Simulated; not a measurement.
Species: Bh. Configuration: [Rn] 5f13 6d5 7s2 7p1 (not the ground configuration). Calculated with a radial shooting solver on a logarithmic mesh with Libxc functionals: Dirac Kohn-Sham, PBE, spin-unpolarised, spherical densities, finite nucleus; open shells fill j = l - 1/2 first; Fermi nuclear charge, rms radius 5.97 fm (estimated from 0.836 A^(1/3) + 0.57 fm).

Spin-orbit splittings of the eigenvalues, e(l+1/2) - e(l-1/2), with zeta = 2 splitting/(2l+1) and mean radii in bohr:

| shell | occ. | splitting (eV) | zeta (eV) | <r> j=l-1/2 | <r> j=l+1/2 |
|---|---|---|---|---|---|
| 2p | 6 | 8390 | 5593 | 0.03454 | 0.04705 |
| 3p | 6 | 2007 | 1338 | 0.1074 | 0.1297 |
| 3d | 10 | 362.3 | 144.9 | 0.1108 | 0.1171 |
| 4p | 6 | 561.1 | 374.1 | 0.2446 | 0.2859 |
| 4d | 10 | 94.88 | 37.95 | 0.2780 | 0.2894 |
| 4f | 14 | 27.35 | 7.816 | 0.2695 | 0.2748 |
| 5p | 6 | 154.5 | 103.0 | 0.5076 | 0.5911 |
| 5d | 10 | 22.48 | 8.992 | 0.6328 | 0.6591 |
| 5f | 13 | 4.211 | 1.203 | 0.8085 | 0.8290 |
| 6p | 6 | 28.84 | 19.23 | 1.133 | 1.377 |
| 6d | 5 | 1.960 | 0.7840 | 1.952 | 2.119 |
| 7p | 1 | 1.798 | 1.198 | 3.628 | 5.006 |

Cost: the run behind this needed 0.28 s of wall time on one thread (processor not recorded).
